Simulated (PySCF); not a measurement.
PySCF input file for Al(H)2(Me)(AsH3) (CH8AlAs), SMILES [AsH3].[CH3][AlH2] (of its parts, which are bonded in the computed structure), neutral, multiplicity 1, C-PCM-M06-2X/def2-SVP. Geometry optimised at ωB97X-D3(BJ)/def2-SVP. The structure was generated by enumeration; whether it is a known compound was not checked.

```python
import numpy as np
from pyscf import gto, scf, dft
from pyscf.solvent import pcm

mol = gto.M(
    atom='''
    Al    0.79027497   -1.36602801    0.00000000
    H     1.61334298   -1.24690953    1.36868388
    H     1.61334298   -1.24690952   -1.36868389
    C    -0.94716005   -2.30578270   -0.00000000
    H    -0.79041716   -3.39951482    0.00000000
    H    -1.55551534   -2.07661906   -0.89214862
    H    -1.55551535   -2.07661907    0.89214862
    As   -0.08795171    1.09849021   -0.00000000
    H    -0.95562456    1.57658182    1.13463384
    H    -0.95562456    1.57658183   -1.13463384
    H     0.89780313    2.23629186    0.00000000
    ''',
    basis='def2-SVP',
    charge=0,
    spin=0,
    max_memory=1600,
    verbose=3,
)
mf = dft.RKS(mol, xc='m06-2x').density_fit(auxbasis='def2-universal-jkfit')
mf.grids.level = 4
mf.conv_tol = 1e-9
mf.max_cycle = 100
mf.kernel()
res = {}
for name, eps in {'water': 78.355, 'dichloromethane': 8.93, 'ethylethanoate': 5.9867}.items():
    s = mf.PCM()
    s.with_solvent.method, s.with_solvent.eps, s.with_solvent.lebedev_order = 'C-PCM', eps, 29
    s.kernel(mf.make_rdm1())
    res[name] = (s.e_tot, eps, s.dip_moment(), s.mo_energy, s.converged)
    print(f'{name}: electrostatic solvation free energy {(s.e_tot - mf.e_tot) * 627.509474:.3f} kcal/mol')
```

Program output:

```
converged SCF energy = -2520.77139920445

WARN: PCM is an experimental feature. It is still in testing.
Features and APIs may be changed in the future.

converged SCF energy = -2520.78256981705
Dipole moment(X, Y, Z, Debye): -2.52241,  4.47495,  0.00000
water: electrostatic solvation free energy -7.010 kcal/mol

WARN: PCM is an experimental feature. It is still in testing.
Features and APIs may be changed in the future.

converged SCF energy = -2520.78124796817
Dipole moment(X, Y, Z, Debye): -2.42488,  4.35203,  0.00000
dichloromethane: electrostatic solvation free energy -6.180 kcal/mol

WARN: PCM is an experimental feature. It is still in testing.
Features and APIs may be changed in the future.

converged SCF energy = -2520.78053785125
Dipole moment(X, Y, Z, Debye): -2.37398,  4.28672,  0.00000
ethylethanoate: electrostatic solvation free energy -5.735 kcal/mol
```

The run converged.

Cost: about 120 core-seconds (a rough figure).
